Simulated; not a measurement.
`CSC(O)[SiH3]` + `[OH][Sn][OH]` → `[OH][Sn][O][SiH3]` + `CSCO`  (ligand exchange at the Si–C bond)

Calculated with an electronic-structure code (gas phase, PBE0-D4/def2-TZVP geometries, no zero-point term in ΔE). CCSD(T)/CBS adds triple-zeta CCSD(T) − MP2 to the extrapolated MP2 energy (def2 sets, frozen cores). Functionals use def2-TZVPP. def2 core potentials past Kr. For Sn outer-core shells are correlated without core-valence functions, which leaves a few kJ/mol of doubt a bond. One conformer a species, not always the lowest.

`CSC(O)[SiH3]`:

Z-matrix (Å, degrees):
```
C
S 1 1.800
H 1 1.091 2 107.0
H 1 1.089 2 110.2 3 -118.5
H 1 1.091 2 111.1 3 118.9
C 2 1.782 1 100.6 3 176.9
Si 6 1.904 2 107.6 1 166.3
O 6 1.423 2 110.0 1 -71.0
H 6 1.100 2 107.4 1 49.1
H 7 1.485 6 110.6 2 -75.3
H 7 1.490 6 106.9 2 166.0
H 7 1.483 6 110.4 2 47.3
H 8 0.963 6 108.2 2 178.8
```

`[OH][Sn][OH]`:

Z-matrix (Å, degrees):
```
O
Sn 1 1.987
H 1 0.960 2 116.9
O 2 1.966 1 91.9 3 180.0
H 4 0.964 2 111.9 1 0.0
```

`[OH][Sn][O][SiH3]`:

```xyz
8

O    -1.895    0.509    1.477
Sn   -0.152    0.266    2.366
O     0.927   -0.102    0.737
Si    0.794   -0.239   -0.880
H    -1.904    0.412    0.520
H     1.237   -1.586   -1.330
H    -0.623   -0.055   -1.326
H     1.617    0.795   -1.564
```

`CSCO`:

Cartesian coordinates in Å:
```
C -0.216 -0.537 -1.428
S 0.849 0.666 -0.619
C 0.514 0.253 1.102
O -0.800 0.502 1.515
H -0.211 -0.310 -2.494
H 0.158 -1.552 -1.279
H -1.235 -0.457 -1.050
H 1.251 0.827 1.677
H 0.694 -0.810 1.268
H -1.005 1.419 1.307
```

```csv
level,ΔE (kJ/mol)
PBE0-D4,-127.4
ωB97M-V,-132.7
PBE,-120.5
HF/def2-TZVPP,-162.9
SCS-MP2/def2-TZVPP,-141.6
MP2/def2-QZVPP,-136.2
SCS-MP2/def2-QZVPP,-141.0
MP2/CBS(def2),-135.0
```

Q: What does CCSD(T)/CBS give? (Estimate.)

A: The calculation gave: -133.8 kJ/mol. The listed levels differ from it by 6.4, 1.1, 13.3, -29.1, -7.8, -2.4, -7.2, -1.2 kJ/mol.

Largest T1 diagnostic among the species: 0.018.

In def2-TZVPP, CCSD(T) changes the Hartree–Fock value by +27.3 kJ/mol (the triples alone add +4.0 kJ/mol) and MP2 changes it by +26.1 kJ/mol. From PBE to PBE0 (25 % exact exchange), in def2-TZVPP and without D4, ΔE moves by −8.0 kJ/mol.

CCSD(T)/CBS has its own doubt, a few kJ/mol and more with outer-core shells, so smaller differences from it don't rank the levels.

Wall-clock times of runs on species here (5 to 13 atoms): PBE0-D4/def2-TZVPP single point (4 runs), 1.4 to 3.3 s each; B97M-V/def2-TZVPP single point (3 runs), 3.8 to 8 s each; wB97M-V/def2-TZVPP single point (4 runs), 4.5 to 12 s each; PBE0-D4/def2-TZVP relaxation (4 runs), 9.5 to 36 s each; PBE0-D4/def2-TZVP vibrational analysis (3 runs), 38 s to 2 min each; CCSD(T)/def2-TZVPP single point (4 runs), 16 s to 3.7 min each. They ran on 2 to 4 threads of AMD EPYC 7B13 or Arm Neoverse V2 (where recorded). Some hosts were shared with other jobs. The program was a development build.
